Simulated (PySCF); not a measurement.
Static response to an electric field

Compound: CH₁₀NPSi₂.
Geometry (GFN2-xTB, Å), atoms numbered from 1 in this order:
```xyz
15
CH10NPSi2 angstrom
C     -2.8398    0.5036    0.3011
N     -1.5172    0.3775   -0.2612
Si    -0.1559   -0.1130    0.6625
Si     1.6138   -0.0298   -0.8184
P      3.4926   -0.3276    0.3604
H     -3.4289    1.2211   -0.2722
H     -3.3782   -0.4498    0.3225
H     -2.7491    0.8634    1.3226
H     -1.5544    0.1431   -1.2413
H     -0.0988    0.8403    1.7792
H     -0.3046   -1.4394    1.3065
H      1.8417    1.2442   -1.5159
H      1.5606   -1.0230   -1.9093
H      3.2380   -1.6499    0.6626
H      4.2757   -0.6697   -0.7209
```

Level: PBE0/def2-SVPD (PySCF), static field, nuclei fixed, core orbitals frozen in the response. The polarisability tensor in these axes (au):

```
x   134.88  -6.48   0.21
y    -6.48  87.17  -2.08
z     0.21  -2.08  97.26
```

**Question.** What are the eigenvalues, a third of the trace, and Δα (Δα² = ½Σ(αi − αj)² over the three pairs)?

**Answer.** Principal values 85.94, 97.62 and 135.75 au; mean 106.44 au = 15.77 Å³ = 17.55 × 10⁻⁴⁰ C²·m²/J; Δα = 45.12 au (42 % of the mean).

**Question.** What is the dipole moment, and where does it point?

**Answer.** (-1.50, -0.64, -0.97) D, 1.90 D in size, pointing from the negative to the positive side. Measured along this direction, the outermost atoms are P5 and H15 at the negative end and H7 at the positive end.

**Question.** Find the Langevin capture rate constant for NO+ (29.998 u) meeting this molecule (123.009 u), k = 2.342 × 10⁻⁹ cm³/s × √(α in Å³ / reduced mass in u).

**Answer.** The reduced mass is 24.12 u, so k = 1.89 × 10⁻⁹ cm³/s. The formula leaves out the permanent dipole, which adds to the capture rate.

**Question.** What depolarisation ratio follows for Rayleigh scattering of linearly polarised light, taking the static tensor?

**Answer.** ρ = 3Δα²/(45ᾱ² + 4Δα²) = 6107.7/(509783 + 8143.6) = 0.0118.

**Question.** Refractivity n − 1 of an ideal gas of it at 298.15 K and 1 atm, from the electronic α?

**Answer.** N = p/kT = 2.4615 × 10¹⁹ cm⁻³, so n − 1 = 2π × N × 15.77 × 10⁻²⁴ cm³ = 2439 × 10⁻⁶ at long wavelengths, for an ideal gas.

**Question.** In TDDFT the mean static polarisability is Σ f/ω² over all singlet excitations (ω in hartree). How much of it do the 8 lowest give? Their energies (eV) and oscillator strengths: 5.10, 0.0016; 5.75, 0.0373; 5.97, 0.0130; 6.18, 0.0011; 6.35, 0.0016; 6.37, 0.0205; 6.46, 0.0029; 6.57, 0.0093.

**Answer.** They add up to 1.79 au, 1.7 % of the 106.44 au; the largest single term is 0.83 au, from the state at 5.75 eV. Terms in order: 0.05, 0.83, 0.27, 0.02, 0.03, 0.37, 0.05, 0.16 au. Higher excitations give the rest. The strengths listed sum to 0.087.

**Question.** Orientational against electronic polarisability at 298 K (dilute gas, rigid molecules)?

**Answer.** In Gaussian units μ²/3kT = 29.18 Å³ against 15.77 Å³, a ratio of 1.85; the Debye molar polarisation (4π/3)N_A(α + μ²/3kT) is 113.4 cm³/mol, leaving out the vibrational part.

Isolated species at its GFN2-xTB geometry (one conformer only).

These values come from a run that also computed excited states. Hardware: an x86-64 server with one thread (shared host). Cost: 18 s.
